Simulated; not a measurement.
`CBC(C)=O` + `OC1CCCCC1` → `CC(=O)OC1CCCCC1` + `BC`  (substitution at a C–B bond)

Isolated molecules relaxed with PBE0-D4/def2-TZVP; ΔE leaves out vibrations. CCSD(T)/CBS adds triple-zeta CCSD(T) − MP2 to the extrapolated MP2 energy (def2 sets, frozen cores). This one scheme is used for every species. One conformer a species, not always the lowest.

`CBC(C)=O`:

```xyz
12

C    -1.186    0.825    1.243
B    -0.981   -0.021   -0.046
C     0.353   -0.782   -0.333
C     1.585   -0.388   -1.074
O     0.216   -1.874    0.200
H    -1.222    1.876    0.917
H    -2.151    0.637    1.720
H    -0.390    0.738    1.984
H    -1.877   -0.202   -0.820
H     1.322   -0.128   -2.104
H     2.320   -1.194   -1.066
H     2.011    0.513   -0.621
```

`OC1CCCCC1`:

```xyz
19

O    -1.659    1.968   -0.382
C    -0.558    1.159   -0.009
C     0.044    0.598   -1.281
C     1.221   -0.319   -0.978
C     0.825   -1.435   -0.021
C     0.210   -0.874    1.254
C    -0.965    0.042    0.938
H    -2.083    2.287    0.419
H     0.206    1.778    0.491
H    -0.740    0.042   -1.809
H     0.343    1.423   -1.932
H     2.033    0.268   -0.530
H     1.618   -0.735   -1.907
H     0.096   -2.090   -0.514
H     1.692   -2.057    0.218
H    -0.111   -1.684    1.914
H     0.974   -0.310    1.804
H    -1.772   -0.529    0.464
H    -1.375    0.469    1.861
```

`CC(=O)OC1CCCCC1`:

Cartesian coordinates in Å:
```
C 2.090 3.179 -0.679
C 1.033 2.147 -0.936
O 0.386 2.056 -1.945
O 0.894 1.334 0.119
C -0.094 0.296 0.010
C -0.492 -0.111 1.410
C -1.671 -1.089 1.355
C -1.626 -1.984 0.109
C -0.190 -2.212 -0.340
C 0.458 -0.893 -0.775
H 1.823 3.773 0.197
H 2.190 3.822 -1.550
H 3.041 2.690 -0.462
H -0.955 0.721 -0.513
H 0.372 -0.574 1.899
H -0.748 0.774 1.997
H -1.662 -1.706 2.257
H -2.613 -0.534 1.372
H -2.182 -1.515 -0.710
H -2.125 -2.935 0.310
H 0.375 -2.653 0.488
H -0.147 -2.935 -1.158
H 0.303 -0.717 -1.842
H 1.539 -0.933 -0.612
```

`BC`:

```xyz
7

B     0.824    0.304   -0.026
C    -0.652   -0.162   -0.008
H     1.519    0.115   -0.984
H     1.324    0.804    0.943
H    -1.129   -0.233   -0.987
H    -0.588   -1.198    0.370
H    -1.299    0.369    0.693
```

```tsv
species	MP2/def2-QZVPP energy (Eh)
`CBC(C)=O`	-218.19817
`OC1CCCCC1`	-310.55573
`CC(=O)OC1CCCCC1`	-462.98347
`BC`	-65.77679
```

Problem. Work out ΔE.

Solution. ΔE = (-462.98347) + (-65.77679) − (-218.19817) − (-310.55573) = -0.00636 Eh = -0.17 eV. CCSD(T)/CBS gives -0.15 eV.

Largest T1 diagnostic among the species: 0.017.

The D4 term adds −0.04 eV with B3LYP and −0.03 eV with PBE0; it sums over pairs of atoms, weighted by their polarisabilities, and B3LYP, whose exchange is more repulsive, gets the larger term. In def2-TZVPP, CCSD(T) changes the Hartree–Fock value by +0.11 eV (the triples alone add −0.00 eV) and MP2 changes it by +0.11 eV. From PBE to PBE0 (25 % exact exchange), in def2-TZVPP and without D4, ΔE moves by −0.08 eV.

B3LYP here is the variant with VWN-RPA as its local correlation; programs differ in this.

Wall times of runs on species here (7 to 24 atoms): PBE0-D4/def2-TZVPP single point (4 runs), 1.3 to 11 s each on 2 to 4 threads, plus one NVIDIA H100 GPU for 2 of the runs; CCSD(T)/def2-QZVPP single point, 6.5 s on one NVIDIA H100 GPU, with 2 threads; MP2/def2-QZVPP single point (3 runs), 7.5 to 36 s each on 2 to 4 threads, plus one NVIDIA H100 GPU for 2 of the runs; PBE0-D4/def2-TZVP relaxation (4 runs), 12 to 77 s each on 2 to 4 threads, plus one NVIDIA H100 GPU for 2 of the runs; PBE0-D4/def2-TZVP vibrational analysis, 38 s on 2 threads; CCSD(T)/def2-TZVPP single point (4 runs), 7 s to 3.8 min each on 2 to 4 threads, plus one NVIDIA H100 GPU for 2 of the runs. They ran on AMD EPYC 7R13 or Arm Neoverse N1 (where recorded). Some hosts and some GPUs were shared, and the program was a development build.
